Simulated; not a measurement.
The numbers below are computed, except where a source is named.
How relativity changes the ionisation of neutral bohrium ([Rn] 5f14 6d5 7s2) to Bh+ ([Rn] 5f14 6d4 7s2). Spin-unpolarised spherical Kohn-Sham, PBE, point nucleus unless stated (finite: rms radius 5.9733 fm), a radial shooting solver on a logarithmic mesh with Libxc functionals. A level marked "c x" has the speed of light scaled by that factor and shares open shells by 2j + 1; other Dirac levels either fill j = l - 1/2 first or share by 2j + 1.

[
 {"level": "non-rel.", "E(Bh) (hartree)": "-36739.2858", "E(Bh+) (hartree)": "-36738.8554", "IE (eV)": "11.710", "HOMO": "7s", "<r> HOMO (bohr)": "3.732"},
 {"level": "scalar-rel.", "E(Bh) (hartree)": "-41569.1574", "E(Bh+) (hartree)": "-41568.8433", "IE (eV)": "8.549", "HOMO": "6d", "<r> HOMO (bohr)": "2.215"},
 {"level": "scalar-rel., finite nucleus", "E(Bh) (hartree)": "-41479.8059", "E(Bh+) (hartree)": "-41479.4904", "IE (eV)": "8.586", "HOMO": "6d", "<r> HOMO (bohr)": "2.213"},
 {"level": "Dirac, 2j+1 shares", "E(Bh) (hartree)": "-41885.2921", "E(Bh+) (hartree)": "-41884.9759", "IE (eV)": "8.606", "HOMO": "6d5/2", "<r> HOMO (bohr)": "2.314"},
 {"level": "Dirac, low j first", "E(Bh) (hartree)": "-41885.4103", "E(Bh+) (hartree)": "-41885.1370", "IE (eV)": "7.437", "HOMO": "6d5/2", "<r> HOMO (bohr)": "2.362"},
 {"level": "Dirac, 2j+1 shares, finite nucleus", "E(Bh) (hartree)": "-41792.6575", "E(Bh+) (hartree)": "-41792.3399", "IE (eV)": "8.643", "HOMO": "6d5/2", "<r> HOMO (bohr)": "2.311"},
 {"level": "Dirac, c x 2", "E(Bh) (hartree)": "-37685.8159", "E(Bh+) (hartree)": "-37685.4125", "IE (eV)": "10.977", "HOMO": "7s1/2", "<r> HOMO (bohr)": "3.551"},
 {"level": "Dirac, c x 100", "E(Bh) (hartree)": "-36739.6376", "E(Bh+) (hartree)": "-36739.2072", "IE (eV)": "11.710", "HOMO": "7s1/2", "<r> HOMO (bohr)": "3.731"}
]

NIST Atomic Spectra Database: 7.7 eV (semi-empirical). The relativistic part of the total energy of Bh is -5053 hartree (Dirac, 2j+1 shares, finite nucleus), 14 % of the non-relativistic value. Spin polarisation and multiplet splitting of open shells are left out at every level.

Beside tabulated values, note that relativity, absent from the non-relativistic runs, is large for the heavy elements, and spin-unpolarised runs miss the spin-polarisation part of the exchange energy of open shells, and scalar-relativistic runs lack spin-orbit coupling.

Timing: 16 timed runs behind this took 0.11 to 0.17 s of wall time each (median 0.16 s), on one thread (processor not recorded).
